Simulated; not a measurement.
**Energy profile**

The step: C₂H₇AlO ([CH3][Al]([CH3])[OH]) + NH₃ → CH₆AlNO ([CH3][Al]([NH2])[OH]) + CH₄; bonds formed: C2–H5; dative contacts that become bonds: Al1–N6; bonds broken: Al1–C2, H5–N6 (atoms numbered as in the saddle structure below).

```
15
angstrom
Al -0.4356 0.3251 -0.1486
C 1.3630 0.0782 1.0484
C -0.0193 -0.1919 -1.9834
O -1.1716 1.8108 0.2799
H 0.1407 -0.6299 1.2659
N -1.1204 -1.0006 1.0280
H 1.5219 0.2782 2.1119
H 1.6592 1.0131 0.5489
H 2.0699 -0.6877 0.7212
H 0.4580 -1.1755 -2.0353
H 0.6603 0.5181 -2.4653
H -0.9235 -0.2369 -2.5991
H -1.1407 2.5964 -0.2603
H -1.7962 -0.7352 1.7320
H -1.2659 -1.9624 0.7558
```

Electronic energies by CCSD(T) at an estimated basis limit (MP2 extrapolated from triple and quadruple zeta, plus CCSD(T) − MP2 in triple zeta), on PBE0-D4/def2-TZVP structures; C2H10AlNO, closed shell; no counterpoise correction. Program: an electronic-structure code. Basis: def2-TZVPP and def2-QZVPP. Cores are frozen in the correlated methods. Extrapolation: Hartree–Fock as exp(−7.88 √X), correlation as X^−2.97.

Problem. Give the profile in kcal/mol, counted from the separated reactants. (An estimate is asked for; the value comes from the calculation.)

Solution. By the calculation:
```
                                                                                                                                          point  kcal/mol
separated: C2H7AlO (linked as [CH3][Al]([CH3])[OH]; Al1, C2, C3, O4, H7, H8, H9, H10, H11, H12, H13; singlet) + NH3 (H5, N6, H14, H15; singlet)      0.00
                                                                                                                                start structure    -25.45
                                                                                                                                         saddle      8.25
                                                                                                                                  end structure    -24.81
separated: CH6AlNO (linked as [CH3][Al]([NH2])[OH]; Al1, C3, O4, N6, H10, H11, H12, H13, H14, H15; singlet) + CH4 (C2, H5, H7, H8, H9; singlet)    -23.17
```

The T1 diagnostic stays at or below 0.011.

The step is the kind of exchange with an N–H group that builds nitride films in atomic layer and chemical vapour deposition.

For scale, one of the runs: CCSD(T)/def2-TZVPP, 306 basis functions, launched by `dft run in.yaml --threads 8 --pin off --events-out ev --progress --plain --max-ram 19148MiB`. The run took 3 min on 8 CPU threads of an Arm Neoverse V2 (shared host), with 11 GiB of host memory at its peak.
